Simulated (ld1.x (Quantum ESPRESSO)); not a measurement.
# Scattering properties, TM potential for At

At (Z = 85), norm-conserving Troullier–Martins (Kleinman–Bylander form), made with ld1.x (Quantum ESPRESSO) 7.5 (PBE, scalar-relativistic). Core [Xe] 4f14, reference 5d10 6s2 6p5. Waves: 6p (bound): rc 2.35 bohr; 5d (bound): rc 1.75 bohr; 6s (bound): rc 1.50 bohr. Local part: the s channel. Core correction: a·sin(br)/r model core, default radius (core density twice the valence density).

The phase is arctan(r·u′/u) with u = r·R(r), unwrapped; energies in Ry, scanned from -5 to 5 Ry. A pole is an energy at which the radial function vanishes at the test radius. The pseudo phase is shifted by a multiple of π to meet the all-electron one at the reference energy, and phase errors are pseudo minus all-electron; the curves can meet again beyond the range given. Levels narrower than the energy grid can be missing from the lists of poles.

Q: For each channel, where are the poles, and over which energies does the pseudopotential scatter like the atom?

A:

| channel | radius (bohr) | reference energy (Ry) | poles, all-electron | poles, pseudo | unbroken range about the reference energy with phases within 0.05 rad | phase error 1 Ry above the reference energy (rad) |
| --- | --- | --- | --- | --- | --- | --- |
| s | 2.56 | -1.42 | -0.47 | -0.49, 4.55 | below 1.4 | -0.004 |
| p | 2.56 | -0.49 | 1.42 | 1.35 | below 3.4 | -0.004 |
| d | 2.56 | -2.91 | -2.84, 4.30 | -2.84, 4.97 | below 0.3 | +0.002 |

Phases in the s channel:

```csv
E (Ry),all-electron,pseudo
-5.00,1.357,1.356
-4.48,1.336,1.335
-3.96,1.307,1.306
-3.44,1.262,1.260
-2.92,1.182,1.180
-2.40,0.991,0.987
-1.88,0.152,0.146
-1.36,-1.183,-1.183
-0.84,-1.484,-1.485
-0.32,-1.597,-1.601
0.20,-1.665,-1.674
0.72,-1.722,-1.739
1.24,-1.781,-1.818
1.76,-1.856,-1.948
2.28,-1.972,-2.286
2.80,-2.200,-3.547
3.32,-2.774,-4.356
3.84,-3.730,-4.575
4.36,-4.216,-4.683
4.88,-4.412,-4.762
```

Time and hardware: the run behind this took 2.2 s of wall time on one thread (processor not recorded).
